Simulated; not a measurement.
A set of 12 reactions (ligand exchange), with CCSD(T)/CBS values in kJ/mol:

```
                                                                                  reaction      ΔE
                               `CC(C)(C)[O][Ge][Cl]` + NH₃ → `[NH2][Ge][Cl]` + `CC(C)(C)O`    21.0
`[GeH3][GeH2][GeH2][GeH2][GeH3]` + `O[AsH2]` → `O[AsH][GeH3]` + `[GeH3][GeH2][GeH2][GeH3]`     9.8
                               `C[O][GeH]([OH])[Cl]` + CH₃OH → `C[O][GeH]([Cl])[O]C` + H₂O    -5.9
                   `[CH3][Al]([CH3])[SnH3]` + `OBCl` → `[CH3][Al]([CH3])[O]BCl` + `[SnH4]`  -114.7
                                       `O[SiH2][GeH3]` + `OC(O)F` → `O[SiH2]OC(O)F` + GeH₄  -105.8
                              `CC(C)(C)[O][Ge][Cl]` + CH₃SH → `C[S][Ge][Cl]` + `CC(C)(C)O`    -7.0
                                `FC[CH](F)[SnH3]` + `O[SiH3]` → `[SiH3][O][SnH3]` + `FCCF`   -70.3
              `C=N[SiH](N)[SiH3]` + `C=CN[SiH2]Cl` → `C=CN([SiH3])[SiH2]Cl` + `C=N[SiH2]N`   -43.3
                                         `[SH][GeH2][SH]` + CH₃OH → `C[O][GeH2][SH]` + H₂S    10.5
                                                   `BC=C1CC1` + `SBS` → `BSBS` + `C=C1CC1`   -46.5
                          `C=[N][Al]([OH])[SiH3]` + CH₃SH → `C[S][Al]([OH])[SiH3]` + `C=N`   -39.5
                                         `C=C[Si](N)(N)Cl` + H–F → `N[Si](N)(F)Cl` + `C=C`  -146.7
```

Gas-phase electronic energies from the program, PBE0-D4/def2-TZVP geometries. CCSD(T)/CBS adds triple-zeta CCSD(T) − MP2 to the extrapolated MP2 energy (def2 sets, frozen cores). This one scheme is used for every species. Functionals use def2-TZVPP. B3LYP here is the variant with VWN-RPA as its local correlation; programs differ in this. Elements past krypton have def2 core potentials. For As, Ge, Sn outer-core shells are correlated without core-valence functions, which leaves a few kJ/mol of doubt a bond. Scalar relativity is left out up to krypton. One conformer a species, not always the lowest. Close contacts that the SMILES don't draw, and that count in the energies: Cl···Al 2.55 Å in `[CH3][Al]([CH3])[O]BCl`.

(1) Give the mean, mean absolute and largest difference (level minus CCSD(T)/CBS, kJ/mol) for: r2SCAN-D4, PBE0-D4, ωB97M-V, r2SCAN, PBE0, B3LYP, MP2/def2-TZVPP, SCS-MP2/def2-TZVPP, CCSD/def2-TZVPP, HF/def2-QZVPP, MP2/def2-QZVPP, SCS-MP2/def2-QZVPP, HF/CBS(def2), MP2/CBS(def2). (Estimate.)

The largest T1 diagnostic in the set is 0.015, for `BSBS` (customary mark 0.02).

CCSD(T)/CBS is a level of theory with its own doubt, and the functionals carry their triple-zeta basis error, so these figures describe this set and don't rank the functionals.

Results:

(1) Computed: 
| level | mean | mean absolute | largest |
| --- | --- | --- | --- |
| r2SCAN-D4 | 0.0 | 4.8 | 12.0 |
| PBE0-D4 | 4.0 | 6.7 | 17.8 |
| ωB97M-V | -0.7 | 3.8 | -9.8 |
| r2SCAN | -0.2 | 5.8 | 13.2 |
| PBE0 | 3.4 | 9.3 | 22.5 |
| B3LYP | 1.0 | 8.1 | 17.1 |
| MP2/def2-TZVPP | -0.9 | 3.5 | -9.6 |
| SCS-MP2/def2-TZVPP | -2.0 | 5.0 | -8.8 |
| CCSD/def2-TZVPP | -0.7 | 3.2 | -6.6 |
| HF/def2-QZVPP | -6.4 | 13.0 | -34.2 |
| MP2/def2-QZVPP | -1.0 | 2.8 | -10.0 |
| SCS-MP2/def2-QZVPP | -2.2 | 4.4 | -8.8 |
| HF/CBS(def2) | -6.5 | 13.1 | -34.4 |
| MP2/CBS(def2) | -0.6 | 2.4 | -9.5 |

Wall-clock times of runs on species here (2 to 17 atoms): PBE0-D4/def2-TZVPP single point (44 runs), 0.15 to 12 s each on 2 to 6 threads, plus one NVIDIA H100 GPU for 7 of the runs; B97M-V/def2-TZVPP single point (32 runs), 0.45 to 21 s each on 2 to 6 threads, plus one NVIDIA H100 GPU for 3 of the runs; wB97M-V/def2-TZVPP single point (44 runs), 0.55 to 21 s each on 2 to 6 threads, plus one NVIDIA H100 GPU for 7 of the runs; MP2/def2-QZVPP single point (33 runs), 3.1 to 50 s each on 2 to 6 threads, plus one NVIDIA H100 GPU for 8 of the runs; PBE0-D4/def2-TZVP relaxation (44 runs), 0.6 s to 2.2 min each on 2 to 6 threads, plus one NVIDIA H100 GPU for 8 of the runs; PBE0-D4/def2-TZVP vibrational analysis (30 runs), 0.8 s to 3.3 min each on 2 to 4 threads, plus one NVIDIA H100 GPU for 2 of the runs. They ran on various AMD EPYC, Arm Neoverse and Intel Xeon processors (where recorded). Some hosts and some GPUs were shared, so the times are rough. The program was a development build.
